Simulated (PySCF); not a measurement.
Isomers of C4H10O2Si, from PySCF, PBE0-D3(BJ)/def2-SVP geometry optimisation, gas phase. One conformer each, no zero-point energy, no frequencies.

Task: Which isomer lies lower at this level?
A. SiHMe2(OAc), `CC(=O)O[SiH](C)C`: A = 3755, B = 1367, C = 1113 MHz, dipole 2.11 D
B. `[CH3:1][Si:2]([CH3:3])([CH3:4])[O:5][CH:6]=[O:7]` with Si2–O5–C6–O7 0°: A = 2933, B = 1561, C = 1522 MHz, dipole 2.09 D

Result: B. That is `C[Si](C)(C)OC=O`, 3.7 kcal/mol below the other.

```json
{"SMILES": "C[Si](C)(C)OC=O", "mapped SMILES": "[CH3:1][Si:2]([CH3:3])([CH3:4])[O:5][CH:6]=[O:7]", "E (Eh)": "-597.69487", "relative (kcal/mol)": "0.0", "relative (kJ/mol)": "0.0", "dipole (D)": "2.09"}
{"SMILES": "[H][Si](C)(C)OC(C)=O", "mapped SMILES": "–", "E (Eh)": "-597.68895", "relative (kcal/mol)": "3.7", "relative (kJ/mol)": "15.5", "dipole (D)": "2.11"}
```

Run times: of two timed runs behind this (PBE0-D3(BJ)/def2-SVP geometry optimisation; inputs of 17 atoms), the shorter took 86 s of wall time and the longer 2.2 min, on one thread of AMD EPYC (where recorded). Some hosts were shared with other jobs.
